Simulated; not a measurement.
`O/C(Cl)=[CH]/[GaH2]` + `[CH3][AlH2]` → `[AlH2][CH2][GaH2]` + `C=C(O)Cl`  (formal exchange of groups at a Ga–C bond)

Computed with an electronic-structure code on PBE0-D4/def2-TZVP structures; ΔE is electronic, products minus reactants. CCSD(T)/CBS adds triple-zeta CCSD(T) − MP2 to the extrapolated MP2 energy (def2 sets, frozen cores). This one scheme is used for every species. DFT in def2-TZVPP. HSE06 is defined as in plane-wave codes. For Ga outer-core shells are correlated without core-valence functions, which leaves a few kJ/mol of doubt a bond. Scalar relativity is left out up to krypton. One conformer a species, not always the lowest.

| level | ΔE (kcal/mol) | difference from CCSD(T)/CBS |
| --- | --- | --- |
| revPBE-D4 | 2.6 | 1.4 |
| B97M-V | 2.4 | 1.2 |
| r2SCANh-D4 | 1.9 | 0.7 |
| HSE06-D4 | 1.6 | 0.4 |
| ωB97M-V | 1.7 | 0.5 |
| B2PLYP | 1.8 | 0.6 |
| PBE | 1.9 | 0.7 |
| revPBE | 1.8 | 0.6 |
| PBE0 | 1.3 | 0.1 |
| BHLYP | 1.3 | 0.1 |
| LC-ωPBE | 1.0 | -0.2 |
| CCSD(T)/def2-SVP | 1.7 | 0.5 |
| HF/def2-TZVPP | 0.8 | -0.4 |
| MP2/def2-TZVPP | 1.7 | 0.5 |
| CCSD/def2-TZVPP | 0.8 | -0.4 |
| SCS-MP2/def2-QZVPP | 1.5 | 0.3 |
| CCSD(T)/CBS | 1.2 | 0 |

Largest T1 diagnostic among the species: 0.013.

Leaving LDA and LC-ωPBE aside and taking each functional with its dispersion term where it has one, the values, not all of them listed here, spread over 1.5 kcal/mol, from PBE-QIDH to BLYP-D4. From BLYP to BHLYP (50 % exact exchange), in def2-TZVPP and without D4, ΔE moves by −0.9 kcal/mol.

CCSD(T)/CBS has its own doubt, a few kJ/mol and more with outer-core shells, so smaller differences from it don't rank the levels.

Wall times of runs on species here (7 to 9 atoms): BLYP-D4/def2-TZVPP single point (4 runs), 0.95 to 1.6 s each on 2 to 4 threads; PBE0-D4/def2-TZVPP single point (4 runs), 1.2 to 2.6 s each on 2 to 4 threads; wB97M-V/def2-TZVPP single point (4 runs), 3.9 to 9 s each on 2 to 4 threads; CCSD(T)/def2-QZVPP single point, 6.2 min on 2 threads. They ran on various Intel Xeon processors (where recorded). Some hosts were shared, so the times are rough. The program was a development build.
